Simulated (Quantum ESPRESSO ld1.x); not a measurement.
Excited configurations of Md II: one electron is placed in a higher orbital outside [Rn] 5f13. The ground configuration is [Rn] 5f13 7s1. All-electron calculation, scalar-relativistic Kohn-Sham, PBE, spin-unpolarised, spherical densities, point nucleus. Program: ld1.x of Quantum ESPRESSO 7.5. Excitation = E - E(ground); binding = E(ion) - E, where the ion is the core of charge +2; n* = 2/sqrt(2 binding) in atomic units, and the quantum defect is n - n*.

6d: excitation (eV) 3.618; binding (eV) 9.166; n* 2.437; quantum defect 3.563; <r> (bohr) 3.174
6f: excitation (eV) 9.291; binding (eV) 3.494; n* 3.947; quantum defect 2.053; <r> (bohr) 8.740
7p: excitation (eV) 4.620; binding (eV) 8.165; n* 2.582; quantum defect 4.418; <r> (bohr) 4.805
7d: excitation (eV) 8.200; binding (eV) 4.585; n* 3.445; quantum defect 3.555; <r> (bohr) 7.796
7f: excitation (eV) 10.432; binding (eV) 2.353; n* 4.809; quantum defect 2.191; <r> (bohr) 14.92

The Delta-SCF ionisation energy is 12.785 eV (NIST Atomic Spectra Database: 12.4 eV, semi-empirical). Self-interaction in the functional shifts the binding energies and quantum defects, so they are the method's values and not measured ones. Spin polarisation and multiplet splitting are left out, so open shells lie too high by an amount that depends on their filling. Spin-orbit splitting is averaged out at the scalar-relativistic level.

Beside tabulated values, note that spin-unpolarised runs miss the spin-polarisation part of the exchange energy of open shells, and scalar-relativistic runs lack spin-orbit coupling.

Cost: 7 timed runs behind this needed 0.71 to 0.75 s of wall time each (median 0.73 s), on one thread (processor not recorded).
